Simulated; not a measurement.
Species: Fm VI. Configuration: [Rn] 5f9 (the NIST ground configuration).

All-electron calculation, scalar-relativistic Kohn-Sham, PBEsol, spin-polarised, spherical densities, finite nucleus; open shells are filled with parallel spins first (spin-orbit coupling, left out, can overturn this in heavy ions); Fermi nuclear charge, rms radius 5.89 fm (estimated from 0.836 A^(1/3) + 0.57 fm). Program: a radial shooting solver on a logarithmic mesh with Libxc functionals.

Energy parts (eV):
part                       energy
total                  -943673.28
kinetic                1152867.05
electron-nucleus      -2422575.19
Hartree                 340729.83
exchange-correlation    -14694.97

Orbitals (lengths in bohr, moments of r in powers of bohr; <r^-3> diverges for s and p1/2):
orbital,occ.,eigenvalue (eV),<1/r>,<r^-3>
1s down,1,-142583.1,143.7,-
1s up,1,-142583.1,143.7,-
2s up,1,-27608.83,33.93,-
2s down,1,-27608.79,33.93,-
2p up,3,-22212.05,26.91,68300
2p down,3,-22212.01,26.91,68300
3s up,1,-7203.174,12.39,-
3s down,1,-7202.365,12.40,-
3p up,3,-5733.133,10.45,17120
3p down,3,-5732.273,10.45,17130
3d up,5,-4616.568,9.592,1750
3d down,5,-4615.878,9.593,1750
4s up,1,-1970.510,5.436,-
4s down,1,-1969.970,5.435,-
4p up,3,-1491.830,4.666,4707
4p down,3,-1491.361,4.665,4706
4d up,5,-1066.604,4.208,445.5
4d down,5,-1066.078,4.208,445.5
4f up,7,-636.6490,3.870,102.8
4f down,7,-635.8516,3.870,102.8
5s up,1,-506.0642,2.518,-
5s down,1,-503.6363,2.524,-
5p up,3,-352.2037,2.141,1222
5p down,3,-349.1799,2.146,1229
5d up,5,-205.9747,1.806,98.03
5d down,5,-202.5570,1.810,98.61
6s up,1,-123.3508,1.109,-
6s down,1,-120.5711,1.100,-
6p up,3,-83.9301,0.8914,225.9
6p down,3,-81.9671,0.8795,217.8
5f up,7,-71.0117,1.320,13.44
5f down,2,-67.7071,1.311,13.29

The highest occupied level is 5f down at -67.707 eV. The spin density at the nucleus is -18.60 e/bohr^3 (1s 0.05, 2s -4.85, 3s -27.89, 4s 23.84, 5s -89.37, 6s 79.62). Spin moment in Bohr magnetons: 5. The electron density at the nucleus is 1.366e+07 e/bohr^3 (large components only). Summed over all electrons, <r^2> = 41.45 bohr^2, which gives a Langevin (diamagnetic) susceptibility term of -32.8 x 10^-6 cm^3/mol.

Cost: the run behind this needed 0.34 s (wall time) on one thread (processor not recorded).
